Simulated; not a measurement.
Correlation energies from several functionals, in hartree. Species: Ba+ [Xe] 6s1; Re [Xe] 4f14 5d5 6s2. Method: non-relativistic Kohn-Sham, LDA (Slater exchange, Perdew-Wang correlation), spin-polarised, spherical densities, point nucleus; computed with a radial shooting solver on a logarithmic mesh with Libxc functionals. Every spin shell is full or empty, so the densities are truly spherical. Functionals are evaluated on that one density, not self-consistently.

functional      Ba+       Re
PW92        -5.3203  -7.6682
VWN5        -5.3430  -7.7004
PZ          -5.3209  -7.6681
Chachiyo    -5.2529  -7.5778
PBE         -2.9854  -4.4745
PBEsol      -3.3753  -5.0208
P86         -3.3907  -5.0391
AM05        -4.9642  -7.2160
revTPSS     -3.0201  -4.5131
SCAN        -2.9897  -4.5397
B95         -3.6657  -5.5429

Timing: of two timed runs behind this, the shorter took 0.25 s of wall time and the longer 0.31 s, on one thread (processor not recorded).
